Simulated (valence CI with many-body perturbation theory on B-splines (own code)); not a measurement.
## Rf LXXXII: magnetic and hyperfine properties of the levels

Computed by relativistic CI+MBPT: five valence electrons over a frozen Dirac-Fock core [Ar], radial functions for each j: 7 s, 7 p, 8 d, 6 f, 4 g, 1 h, with the one-electron correlation potential Σ1, the two-electron term Σ2, the three-electron term Σ3, Breit, model QED; selected CI, second order for the rest (own B-spline code, finite nucleus).

The last digits are not significant, and no measured levels were compared; by estimate large intervals hold to a few tenths of a per cent, small ones and those within an open d or f shell to about a per cent. The list stops below the first excitations out of the core. Only levels of the ground parity were solved; by the run's estimate the other parity begins above the list, which can be wrong where configurations are misplaced.

A/g_I is the dipole constant over the nuclear g factor μ/I (μ in nuclear magnetons, uniformly magnetised nucleus), B/Q the quadrupole constant per barn. Both hold the static response of the core; the bare values leave it out. Large factors of s and p1/2 electrons are usually good to 5 to 10 %; those of open d and f shells near neutrality can be off by tens of per cent, and small factors of p3/2, d and f electrons come from cancelling terms and can be off by a factor of two or in sign, in half-filled shells by more. B is blank for J = 1/2, where it vanishes, and for nearly pure S terms. Energies count from the lowest level.

Levels are named by their leading jj configuration (3d3/2^4 stands for four electrons in 3d with j = 3/2), which in mixed levels can hold well under half, so a name can repeat and another be missing. Letters in brackets count levels of one name in rising energy.

```tsv
Level	E (eV)	g	A/g_I (MHz)	A/g_I bare	B/Q (MHz/b)	B/Q bare
(3d3/2^4 3d5/2) J=5/2	0.00	1.197	127000	130000	269000	268000
(3d3/2^3 3d5/2^2) J=5/2 [a]	333.80	1.290	69400	73600	80000	79100
(3d3/2^3 3d5/2^2) J=11/2	347.97	1.070	193000	196000	-49400	-51200
(3d3/2^3 3d5/2^2) J=7/2 [a]	348.96	1.148	144000	147000	280000	280000
(3d3/2^3 3d5/2^2) J=3/2	354.11	1.079	198000	200000	234000	234000
(3d3/2^3 3d5/2^2) J=9/2	359.38	1.109	170000	172000	297000	297000
(3d3/2^3 3d5/2^2) J=5/2 [b]	367.25	1.104	174000	177000	-34100	-33800
(3d3/2^3 3d5/2^2) J=7/2 [b]	373.14	1.041	212000	214000	-321000	-321000
(3d3/2^3 3d5/2^2) J=1/2	377.82	1.655	-116000	-108000
```

Timing: the calculation behind this took 76 s (wall time) on one thread of Arm Neoverse V1. The host was shared with other jobs.
